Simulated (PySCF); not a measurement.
## Distorted geometries of [Yb(mal)]2+

[Yb(mal)]2+ (singlet in the valence; each metal's 4f electrons, 13 of them, lie in its core potential, out of spins and levels). PySCF 2.14.0, RKS PBE0, Yb lcecp-1-SVP with ECP59, O def2-SVP, C def2-SVP, H def2-SVP; non-relativistic Hamiltonian with scalar-relativistic core potentials where named; density fitting; no spin-orbit coupling. Relaxed geometry:

```xyz
9

Yb    0.0000    0.0000   -0.4510
O     1.2928    0.0000    1.0701
O    -1.2928    0.0000    1.0701
C     1.2162    0.0000    2.3728
C    -1.2162    0.0000    2.3728
C     0.0000    0.0000    3.0506
H     2.1778    0.0000    2.9084
H    -2.1778    0.0000    2.9084
H     0.0000    0.0000    4.1435
```

**Question.** Order these distorted geometries by energy above the relaxed one, lowest first.
A.
```xyz
9

Yb    0.0587    0.0196   -0.5726
O     1.3474    0.0827    1.0155
O    -1.2758   -0.0682    1.0038
C     1.0899   -0.0508    2.2060
C    -1.2547   -0.0562    2.3527
C    -0.0008    0.0250    3.2142
H     2.1580    0.0442    2.9919
H    -2.1778    0.0483    2.9116
H     0.0551   -0.0445    4.3226
```
B.
```xyz
9

Yb    0.1457   -0.0391   -0.3155
O     1.0329    0.0526    1.0502
O    -1.3930    0.0144    1.1701
C     1.2806   -0.0438    2.4025
C    -1.1900    0.0776    2.3766
C    -0.0113    0.0186    3.0277
H     2.1689   -0.0436    2.8669
H    -2.1657   -0.0480    2.7342
H     0.1320    0.0114    4.1331
```
C.
```xyz
9

Yb    0.0245    0.0678   -0.2837
O     1.5529    0.0589    1.0333
O    -1.3192    0.2490    1.3408
C     0.9948   -0.4281    2.2954
C    -1.2318    0.0143    2.4192
C     0.1576   -0.2357    2.8898
H     2.2430    0.4035    2.7851
H    -2.3154   -0.0287    2.9338
H    -0.1064   -0.1011    4.0320
```

**Answer.** A (2.51 eV), B (3.46 eV), C (11.62 eV).

**Question.** Which forces (eV/Å) act in the one that lies 2.51 eV up?

**Answer.** 
```
Yb  -0.90 -0.02  1.31
O   -1.13 -0.18 -4.01
O    1.02 -0.03  1.52
C    4.24  1.39 11.49
C    2.84  1.01  1.78
C   -2.65 -1.32 -8.16
H   -2.55 -0.66 -2.75
H   -1.05 -0.26 -0.43
H    0.17  0.07 -0.75
```
Forces carry noise of the integration grid, about 0.01 to 0.03 eV/Å.

An lcecp potential fixes the number of 4f electrons, so in runs with it no electron can move into or out of that shell.

Timing: 4 timed runs behind this (inputs of 9 atoms) needed 6 to 41 s of wall time each, on 2 threads of Arm Neoverse V1. The hosts were shared with other jobs, which can slow a run.
